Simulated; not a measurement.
The numbers below are computed, except where a source is named.
The protactinium ion Pa47+, 44 electrons, occupied as [Kr] 4d8 (the NIST ground configuration).

Level of theory: Dirac Kohn-Sham, LB94 model potential, spin-unpolarised, spherical densities, finite nucleus; open shells fill j = l - 1/2 first; Fermi nuclear charge, rms radius 5.6995 fm (a radial shooting solver on a logarithmic mesh with Libxc functionals).

Energy parts (hartree):
part                   energy
kinetic            31749.6911
electron-nucleus  -62803.0386
Hartree             5625.9316
(The LB94 potential has no energy functional, so no total or exchange-correlation energy is given.)

Orbitals (lengths in bohr, moments of r in powers of bohr; r(max) is where P^2 peaks):
orbital,occ.,eigenvalue (hartree),<1/r>,r(max)
1s1/2,2,-4234.321,120.2,0.008284
2s1/2,2,-855.6621,30.35,0.04933
2p1/2,2,-829.0812,30.37,0.03524
2p3/2,4,-694.8910,22.54,0.04408
3s1/2,2,-276.0350,11.14,0.1388
3p1/2,2,-263.8603,11.06,0.1285
3p3/2,4,-232.5122,9.016,0.1457
3d3/2,4,-212.9904,8.897,0.1121
3d5/2,6,-206.5667,8.480,0.1167
4s1/2,2,-122.0495,5.150,0.2985
4p1/2,2,-116.6152,5.078,0.2929
4p3/2,4,-106.8467,4.361,0.3219
4d3/2,4,-98.25716,4.246,0.3052
4d5/2,4,-96.27672,4.099,0.3130

The highest occupied level is 4d5/2 at -2619.8 eV. The electron density at the nucleus is 5.725e+06 e/bohr^3.

Timing: the run behind this took 0.11 s on one thread (processor not recorded).
